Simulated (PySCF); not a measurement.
Electronic absorption of Cu(SMe2)Me

Compound: Cu(SMe2)Me, C3H9CuS (singlet state).
Geometry (PBE0-D3(BJ)/def2-SVP, Å), atoms numbered from 1 in this order:
```
atom  x, y, z in Å
Cu1   -0.352    0.675   -1.044
S2    -0.315    0.589    1.205
C3     1.425    0.259    1.568
C4    -1.041   -1.028    1.560
H5     1.804   -0.570    0.954
H6     1.549    0.036    2.637
H7     1.981    1.173    1.321
H8    -0.582   -1.810    0.939
H9    -0.926   -1.265    2.627
H10   -2.109   -0.957    1.317
C11   -0.360    0.706   -2.956
H12   -1.390    0.732   -3.353
H13    0.135   -0.181   -3.387
H14    0.163    1.597   -3.347
```

Method used: PySCF 2.14.0, density-fitted response routines, TDDFT wB97X-D/def2-SVPD, vertical, gas phase, core orbitals frozen in the response.

```
state  E (eV)  E (kJ/mol)  λ (nm)       f  |μ| (D)     main configurations (H = HOMO, L = LUMO)
   S1    4.55         439   272.6   0.055     1.79                                    H→L (87%)
   S2    4.92         475   251.9   0.064     1.85        H→L+1 (47%), H→L+2 (25%), H→L+3 (13%)
   S3    5.07         489   244.5   0.048     1.58        H→L+2 (55%), H→L+1 (13%), H→L+3 (11%)
   S4    5.34         515   232.3  0.0024     0.35                      H-1→L (78%), H-3→L (9%)
   S5    5.50         531   225.4  0.0018     0.29                     H-5→L (55%), H-3→L (28%)
   S6    5.50         531   225.2   0.010     0.70                     H-4→L (68%), H-2→L (13%)
   S7    5.66         546   219.1   0.013     0.77    H-2→L (42%), H-1→L+2 (12%), H-1→L+1 (10%)
   S8    5.75         555   215.5  0.0010     0.21         H-3→L (46%), H-5→L (26%), H-1→L (8%)
   S9    5.83         562   212.7   0.035     1.26  H-1→L+1 (34%), H-1→L+3 (12%), H-3→L+1 (10%)
  S10    5.89         568   210.5  0.0006     0.16   H-2→L+1 (32%), H-4→L+1 (24%), H-2→L+3 (9%)
  S11    5.91         571   209.7  0.0027     0.35  H-4→L+1 (26%), H-2→L+1 (24%), H-4→L+2 (12%)
  S12    5.94         573   208.8   0.010     0.68  H-5→L+1 (39%), H-3→L+1 (14%), H-5→L+3 (12%)
  S13    6.00         579   206.8  0.0000     0.03                                H-2→L+2 (64%)
  S14    6.05         584   204.8  0.0071     0.56                 H-5→L+2 (40%), H-3→L+2 (26%)
  S15    6.06         585   204.6  0.0003     0.12   H-4→L+2 (51%), H-4→L+1 (10%), H-4→L+3 (9%)
```

Triplets (Tamm–Dancoff): T1 4.33 eV, H→L (83%); T2 4.56 eV, H→L+1 (59%), H→L+3 (26%); T3 4.76 eV, H→L+2 (79%); T4 5.20 eV, H-1→L (83%).

The lowest singlet comes at 273 nm (439 kJ/mol) in the ultraviolet; it is of moderate strength; its leading configuration is HOMO→LUMO (87%). The strongest level in the table is S2 at 4.92 eV (252 nm, f = 0.064). S5/S6 and S14/S15 lie within about 0.01 eV of each other in each set. For S1 the Löwdin share of copper is 38% in HOMO and 25% in LUMO; for S2 the Löwdin share of copper is 38% in HOMO and 35% in LUMO+1. Orbital energies (eV): HOMO-3 -9.14, HOMO-2 -9.10, HOMO-1 -8.86, HOMO -7.40, LUMO 1.31, LUMO+1 1.35, LUMO+2 1.77. Weighted by f, the mean energy of these states is 5.16 eV. Of the 15 states listed, 7 reach f = 0.01 and 2 stay under 0.0005. No computed singlet lies in the visible range (380 to 750 nm); the lowest, at 273 nm, stands 1.28 eV above its violet end (3.26 eV). Only the lowest 15 singlets were computed, as vertical energies without vibronic structure.

The TDDFT wB97X-D/def2-SVPD run behind this (14 atoms in its input) took 55 s of wall time on one thread of Arm Neoverse V2, with a peak memory of 0.93 GiB. The host was shared, so the time is rough.
